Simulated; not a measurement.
Cost and result up the ladder for cis-Mo(NH3)2(CO)4 (C4H6MoN2O4) (17 atoms). Total charge 0; singlet. Geometry: PBE-D4/def2-SVP.

```xyz
17

Mo    0.3570    0.1386   -0.1889
N    -1.9562    0.3106   -0.5459
H    -2.1038    0.2895   -1.5632
H    -2.3419    1.2060   -0.2206
H    -2.5570   -0.4297   -0.1573
C     2.2780   -0.0480    0.1506
O     3.4291   -0.1603    0.3540
N    -0.2026   -1.1511    1.6900
H     0.4514   -0.8927    2.4400
H    -0.0667   -2.1568    1.5275
H    -1.1464   -1.0404    2.0861
C     0.7678    1.2330   -1.7616
O     1.0138    1.8890   -2.7041
C     0.4106    1.8479    0.9098
O     0.5196    2.8567    1.4913
C     0.4934   -1.4951   -1.3907
O     0.6537   -2.3973   -2.1171
```

Hardware A = 2 threads of AMD EPYC 7R13 on a shared host and a share (18 GiB) of an NVIDIA H100 80GB HBM3; B = 2 threads of AMD EPYC 7R13 on a shared host. Times are rough, and most runs start from the orbitals of an earlier one. PBE0-D4/def2-TZVP serves as the yardstick here, not as an exact answer. Differences are given only for rows in sets of like size (and for xTB, whose basis is part of the method), since another set adds its own error. Binding counts from free atoms at the same level (Mo septet, N quartet, H doublet, C triplet, O triplet; other spins of the atoms weren't run), without zero-point energy or a counterpoise term.

In the def2 sets Mo takes a core potential, while STO-3G treats all electrons; there is no spin–orbit coupling. LC-ωPBE has ω = 0.4 bohr⁻¹. Correlated methods freeze 10 core orbitals; core or outer-core shells of Mo are correlated, in sets that lack core-valence functions.

Correlated methods converge slowly with the basis.

```csv
level,functions,wall time,binding energy per atom (eV),difference from PBE0-D4/def2-TZVP (eV)
HF/STO-3G [B],83,1.7 s,2.74,–
PBE-D4/def2-SVP [B],201,4.7 s,5.00,–
r2SCAN-D4/def2-TZVP [A],386,6 s,4.69,0.02
PBE-D4/def2-TZVP [A],386,6.5 s,4.94,0.27
PBE0-D4/def2-SVP [B],201,7.5 s,4.72,–
LC-ωPBE/def2-TZVP (with forces) [A],386,9.5 s,4.59,-0.08
PBE0-D4/def2-TZVP (with forces) [A],386,11 s,4.67,0.00
r2SCANh-D4/def2-TZVP [A],386,12 s,4.60,-0.07
CCSD(T)/def2-TZVP [A],386,80 s,4.52,-0.15
```
